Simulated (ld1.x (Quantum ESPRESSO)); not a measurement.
## Pseudopotential generation for Hf (Z = 72): PAW, LDA (PZ), scalar-relativistic.

```
Element                 : hafnium
Generator               : ld1.x (Quantum ESPRESSO) 7.5
Type                    : PAW
Functional              : LDA (PZ)
Relativity              : scalar-relativistic
Frozen core             : [Kr] 4d10
Valence charge          : 26
Reference configuration : 4f14 5s2 5p6 5d2 6s1.75 6p0.25
Partial waves           : 5s (bound): rcut 1.85, rcutus 2.30 bohr; 6s (bound): rcut 1.85, rcutus 2.30 bohr; 5p (bound): rcut 2.05, rcutus 2.25 bohr; 6p (bound): rcut 2.05, rcutus 2.25 bohr; 5d (bound): rcut 2.70, rcutus 2.90 bohr; 5d channel at 2.2 Ry: rcut 2.70, rcutus 2.90 bohr; 4f (bound): rcut 0.75, rcutus 0.85 bohr; 4f channel at -0.95 Ry: rcut 0.75, rcutus 0.85 bohr
Local potential         : all-electron potential smoothed inside 0.65 bohr (lloc = -1)
Core correction         : Bessel-smoothed model core inside 0.50 bohr
Augmentation charge     : PSQ, inside the norm-conserving radii
```

Problem. Does this generation succeed?

Solution. No. ld1.x (Quantum ESPRESSO) 7.5 stopped with "find_q: problem finding q": no Bessel wave vectors were found for the pseudised augmentation function at its matching radius.

The calculation behind this lasted 0.8 s of wall time on one thread (processor not recorded).
